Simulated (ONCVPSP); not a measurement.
**Ac: ONCV pseudisation with revPBE, fully relativistic reference atom.**

```json
{"Element": "actinium", "Generator": "ONCVPSP 4.0.1", "Type": "optimised norm-conserving Vanderbilt (ONCV)", "Functional": "revPBE", "Relativity": "fully relativistic", "Frozen core": "[Rn]", "Valence charge": "3", "Reference configuration": "6d1 7s1 7p1", "Partial waves": "7s: rc 3.00 bohr, ncon 4, nbas 8, qcut 2.7 1/bohr, 2 projectors, debl 3.8 Ha; 7p: rc 3.85 bohr, ncon 3, nbas 7, qcut 2.2 1/bohr, 2 projectors, debl 0.7 Ha; 6d: rc 3.05 bohr, ncon 4, nbas 7, qcut 2.9 1/bohr, 3 projectors, debl 1.2 Ha; f scattering state at 0.44 Ha: rc 3.25 bohr, ncon 4, nbas 8, qcut 3.4 1/bohr, 2 projectors, debl 3.4 Ha", "Local potential": "polynomial inside 2.75 bohr (lpopt 3, dvloc0 1 Ha)", "Core correction": "none"}
```

Open shells are filled in proportion to 2j + 1.

All-electron outer shells of the reference configuration (revPBE, scalar-relativistic, ld1.x):

```csv
shell,level (eV),outermost node (bohr),outermost maximum (bohr)
6p,-21.40,0.95,1.75
7s,-4.63,1.90,3.71
6d,-3.15,1.17,2.58
7p,-1.75,2.38,5.14
```

**Question.** Does this generation succeed?

**Answer.** No. ONCVPSP 4.0.1 stopped with "optimize: ERROR ps0norm > uunorm, code will stop": the continuity conditions at rc already need more norm inside rc than the all-electron wave has, so norm conservation cannot be met. It happened in the s channel.

Timing: the ONCVPSP run behind this lasted 0.69 s of wall time on one thread (processor not recorded).
